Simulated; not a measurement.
Reactions of FH$_{7}$OSi$_{3}$ (`F[SiH]([SiH3])O[SiH3]`).

Program: an electronic-structure code. Geometries: PBE0-D4/def2-TZVP. ΔE: electronic, gas phase. CBS: MP2 limit from def2 TZ/QZ plus the TZ coupled-cluster correction, frozen cores. This one scheme is used for every species. For Sc, Se outer-core shells are correlated without core-valence functions, which leaves a few kJ/mol of doubt a bond. Scalar relativity is left out up to krypton. One conformer a species, not always the lowest.

Problem. Order these by ΔE at CCSD(T)/CBS, lowest first. (Estimate.)
A. `F[SiH]([SiH3])O[SiH3]` + H₂ → `F[SiH2][SiH3]` + `O[SiH3]`
B. `F[SiH]([SiH3])O[SiH3]` + `[NH2][Sc]([OH])[OH]` → `[NH2][Sc]([OH])[O][SiH3]` + `O[SiH](F)[SiH3]`
C. `F[SiH]([SiH3])O[SiH3]` + `FB[SeH]` → `FB([SiH3])[SeH]` + `F[SiH2]O[SiH3]`
D. `F[SiH]([SiH3])O[SiH3]` + `OC(O)O` → `OC(O)O[SiH3]` + `O[SiH](F)[SiH3]`
E. `F[SiH]([SiH3])O[SiH3]` + `N=CF` → `F/C=N/[SiH3]` + `F[SiH2]O[SiH3]`
F. `F[SiH]([SiH3])O[SiH3]` → `F[SiH3]` + `[SiH]O[SiH3]`
G. `F[SiH]([SiH3])O[SiH3]` → `F[SiH2]O[SiH3]` + `[SiH2]`
H. `F[SiH]([SiH3])O[SiH3]` + H₂S → `[SiH3]S` + `O[SiH](F)[SiH3]`

Solution. E (-0.60 eV), B (-0.12 eV), C (+0.08 eV), D (+0.18 eV), H (+0.51 eV), A (+1.13 eV), F (+2.18 eV), G (+2.33 eV).

Largest T1 diagnostic: 0.016, for `[NH2][Sc]([OH])[OH]`.

Wall times of runs on species here: PBE0-D4/def2-TZVP vibrational analysis (17 runs), 0.15 s to 5 min each. They ran on 2 to 4 threads of various AMD EPYC and Arm Neoverse processors (where recorded), plus one NVIDIA H100 GPU for one of the runs. Some shared hosts and GPUs; development build.
